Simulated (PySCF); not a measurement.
[Nd(Cp)2]+ at several levels of theory

Computed with PySCF 2.14.0 (density fitting, no spin-orbit coupling) at the geometry relaxed with PBE0:

```xyz
21
[Nd(Cp)2]+ (singlet in the valence; each metal's 4f electrons, 3 of them, lie in its core potential, out of spins and levels; a saddle point, relaxed within its symmetry)
Nd    0.0000    0.0000    0.0000
C     0.0000    1.2069    2.4191
C    -1.1478    0.3730    2.4191
C    -0.7094   -0.9764    2.4191
C     0.7094   -0.9764    2.4191
C     1.1478    0.3730    2.4191
H     0.0000    2.2976    2.4765
H    -2.1852    0.7100    2.4765
H    -1.3505   -1.8588    2.4765
H     1.3505   -1.8588    2.4765
H     2.1852    0.7100    2.4765
C     0.0000   -1.2069   -2.4191
C    -1.1478   -0.3730   -2.4191
C    -0.7094    0.9764   -2.4191
C     0.7094    0.9764   -2.4191
C     1.1478   -0.3730   -2.4191
H     0.0000   -2.2976   -2.4765
H    -2.1852   -0.7100   -2.4765
H    -1.3505    1.8588   -2.4765
H     1.3505    1.8588   -2.4765
H     2.1852   -0.7100   -2.4765
```

| level | basis | state | HOMO (eV) | gap (eV) | charge on Nd1 (e) | population of f-type functions on Nd1 (polarisation alone where 4f lies in the core) | dipole about the centre of mass (D) | largest force component (eV/Å) |
| --- | --- | --- | --- | --- | --- | --- | --- | --- |
| PBE0 | Nd lcecp-1-SVP with ECP49, C def2-SVP, H def2-SVP | singlet | -10.70 | 4.27 | 1.19 | 0.05 | 0.00 | 0.00 |
| r2SCAN | the same | singlet | -9.93 | 2.81 | 1.18 | 0.05 | 0.00 | 0.20 |

In the lcecp rows the 4f levels are missing from HOMO and gap, and the state counts the valence alone.

Charges are Mulliken's, which hang on the basis. The relaxation used the grid (50, 194), these runs (75, 302) or, all-electron (x2c bases, spin-free X2C Hamiltonian), (99, 590).

Task: What does BLYP with Nd lcecp-1-SVP with ECP49, C def2-SVP, H def2-SVP give here?

Result: state singlet, HOMO (eV) -9.51, gap (eV) 2.30, charge on Nd1 (e) 0.89, population of f-type functions on Nd1 (polarisation alone where 4f lies in the core) 0.05, dipole about the centre of mass (D) 0.00, largest force component (eV/Å) 0.57. Time: 18 s on 4 threads of Arm Neoverse V2, on a shared host, from an already converged density.

In the first row's basis the gap widens with exact exchange: 2.3 to 2.8 eV for BLYP, r2SCAN (none); 4.3 eV for PBE0 (a fixed share).

An lcecp potential fixes the number of 4f electrons, so in runs with it no electron can move into or out of that shell.
